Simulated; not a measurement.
Consider the redistribution: `[F][Ti]([F])([F])[Cl]` + `C[Si](F)(F)Cl` → `[F][Ti]([F])([Cl])[Cl]` + `C[Si](F)(F)F`.

Calculated with an electronic-structure code (gas phase, PBE0-D4/def2-TZVP geometries, no zero-point term in ΔE). CCSD(T)/CBS adds triple-zeta CCSD(T) − MP2 to the extrapolated MP2 energy (def2 sets, frozen cores). Functionals use def2-TZVPP. B3LYP here is the variant with VWN-RPA as its local correlation; programs differ in this. HSE06 is defined as in plane-wave codes. For Ti outer-core shells are correlated without core-valence functions, which leaves a few kJ/mol of doubt a bond. Scalar relativity is left out up to krypton.

Q: Is it downhill or uphill in electronic energy at CCSD(T)/CBS, and by how much? (An estimate is asked.)

A: the program gave: Downhill: ΔE = -40.4 kJ/mol.

Q: What do these levels give: r2SCANh-D4, HSE06-D4, ωB97M-V, B2PLYP, PBE-QIDH, revPBE, B3LYP, CCSD(T)/def2-SVP, HF/def2-TZVPP, SCS-MP2/def2-TZVPP, CCSD/def2-TZVPP, MP2/def2-QZVPP? (Best estimate.)

A: the program gave: r2SCANh-D4 -32.5, HSE06-D4 -28.2, ωB97M-V -27.3, B2PLYP -38.3, PBE-QIDH -35.7, revPBE -21.6, B3LYP -33.8, CCSD(T)/def2-SVP -18.9, HF/def2-TZVPP -38.7, SCS-MP2/def2-TZVPP -38.9, CCSD/def2-TZVPP -34.7, MP2/def2-QZVPP -43.2 kJ/mol.

Largest T1 diagnostic among the species: 0.024, so the coupled-cluster value is less sure than usual.

From r2SCAN to r2SCAN0 (25 % exact exchange), in def2-TZVPP and without D4, ΔE moves by −3.3 kJ/mol. Leaving LDA and LC-ωPBE aside and taking each functional with its dispersion term where it has one, the values, not all of them listed here, spread over 18.9 kJ/mol, from B2PLYP to revPBE-D4. LDA lies −5.1 kJ/mol from PBE without D4. At CCSD(T), def2-SVP lies +21.4 kJ/mol from the extrapolated value and def2-TZVPP +2.7 kJ/mol.

Wall times of runs on species here (5 to 8 atoms): revPBE-D4/def2-TZVPP single point (4 runs), 1.1 to 1.7 s each; CCSD(T)/def2-SVP single point (4 runs), 1.9 to 3.9 s each; wB97M-V/def2-TZVPP single point (4 runs), 4.9 to 9 s each; PBE0-D4/def2-TZVP vibrational analysis (4 runs), 32 to 84 s each. They ran on 2 to 4 threads of various AMD EPYC, Arm Neoverse and Intel Xeon processors (where recorded). Some hosts were shared, so the times are rough. The program was a development build.
